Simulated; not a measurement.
Ru(C5H4NH2)2 (C10H12N2Ru) was relaxed with PBE-D4 (def2-SVP) in these states: neutral singlet, neutral triplet. The geometries follow in no particular order.

In the def2 sets Ru takes a core potential; there is no spin–orbit coupling.

A:

```
atom    x (Å)    y (Å)    z (Å)
 Ru1   0.0006  -0.0004   0.0002
  C2  -0.1466   0.8395   2.0668
  N3  -0.9536   0.3685   3.1080
  C4   1.2023   0.4145   1.7725
  C5   1.6895   1.1958   0.6556
  C6   0.6292   2.0649   0.2266
  C7  -0.5172   1.8241   1.0770
  H8  -1.6691   1.0338   3.4069
  H9  -0.4268   0.0187   3.9106
 H10   1.7767  -0.3240   2.3464
 H11   2.6958   1.1395   0.2226
 H12   0.6798   2.7923  -0.5929
 H13  -1.4811   2.3468   1.0287
 C14   0.1453  -0.8385  -2.0673
 N15   0.9500  -0.3658  -3.1096
 C16   0.5191  -1.8235  -1.0790
 C17  -0.6254  -2.0666  -0.2268
 C18  -1.6876  -1.1984  -0.6529
 C19  -1.2036  -0.4156  -1.7701
 H20   0.4213  -0.0136  -3.9100
 H21   1.6640  -1.0311  -3.4121
 H22   1.4838  -2.3449  -1.0330
 H23  -0.6733  -2.7947   0.5923
 H24  -2.6932  -1.1439  -0.2180
 H25  -1.7800   0.3225  -2.3424
```

B:

```xyz
25

Ru   -0.349   -0.125    0.276
C     2.007    0.517    1.086
N     2.937    1.275    0.403
C     0.825    1.069    1.747
C     0.119   -0.040    2.349
C     0.729   -1.257    1.870
C     1.957   -0.893    1.176
H     3.807    0.804    0.154
H     3.078    2.228    0.741
H     0.670    2.135    1.962
H    -0.719    0.039    3.057
H     0.469   -2.273    2.195
H     2.650   -1.591    0.689
C    -2.185   -0.124   -1.317
N    -3.520   -0.072   -0.955
C    -1.307    0.999   -1.462
C     0.020    0.493   -1.789
C    -0.033   -0.941   -1.756
C    -1.375   -1.318   -1.348
H    -4.074   -0.907   -1.148
H    -4.009    0.799   -1.160
H    -1.609    2.054   -1.456
H     0.886    1.110   -2.060
H     0.781   -1.636   -1.996
H    -1.754   -2.344   -1.257
```

**Question.** Judge from the bond lengths which geometry belongs to which state (an estimate).

**Answer.** A is the neutral singlet (Ru1–C7 2.181 Å, Ru1–C2 2.236 Å, Ru1–C14 2.236 Å); B is the neutral triplet (Ru1–C7 2.592 Å, Ru1–C2 2.573 Å, Ru1–C14 2.430 Å).

At PBE0-D4/def2-SVP a singlet lies 2.34 eV below the neutral triplet.

Timing: of two timed runs behind this (PBE-D4/def2-SVP relaxation; inputs of 25 atoms), the shorter needed 32 s of wall time and the longer 4.6 min, on 4 threads of Arm Neoverse V2. Launch command: `dft run in.yaml --threads 4 --pin off --events-out ev --progress --plain --max-ram 6963MiB`. The hosts were shared, and the program was a development build.
